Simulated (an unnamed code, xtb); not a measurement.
One start, two levels: [H3O4Si]− (intended: bonds 3 H–O, 4 O–Si), torsions set: O3-Si2-O4-H7 = -60 deg, O3-Si2-O5-H8 = 180 deg.

```xyz
8

O     -0.5515    -0.5776     1.7440
Si    -0.0734    -0.1307     0.3479
O      0.8948    -1.2315    -0.4819
O     -1.2602     0.2162    -0.7923
O      0.8531     1.2762     0.2985
H      0.6004    -2.1176    -0.2939
H     -0.8563     0.5868    -1.5695
H      0.3930     1.9783     0.7470
```
Charge -1, spin multiplicity 1.

With GFN2-xTB as run in xtb the first stationary point (minimum) lies 0.111 eV below the start; the intended bonds are there; point group C1.

Question: What does PBE0/def2-TZVPD, restricted as run in the unnamed code give from the same start?

Answer: The same connectivity: the first stationary point (minimum) lies 0.148 eV below the start; the intended bonds are there; point group C3.
Distances (Å): O1–Si2 1.558, Si2–O3 1.685, Si2–O4 1.684, Si2–O5 1.685, O3–H6 0.959, O4–H7 0.959, O5–H8 0.959; angles (°): O1–Si2–O3 115.2, O1–Si2–O4 115.2, O1–Si2–O5 115.2, O3–Si2–O4 103.2, O3–Si2–O5 103.2, O4–Si2–O5 103.2, Si2–O3–H6 106.9, Si2–O4–H7 106.9, Si2–O5–H8 106.9.  Bonds are judged by distance (1.2 times the sum of covalent radii, 1.32 for bridging hydrogen, 1.5 where pieces are held stiffly; atoms across a flat four-ring of two O, N, S or halogen bridges, and doubly bridged s-block atoms, are not joined).
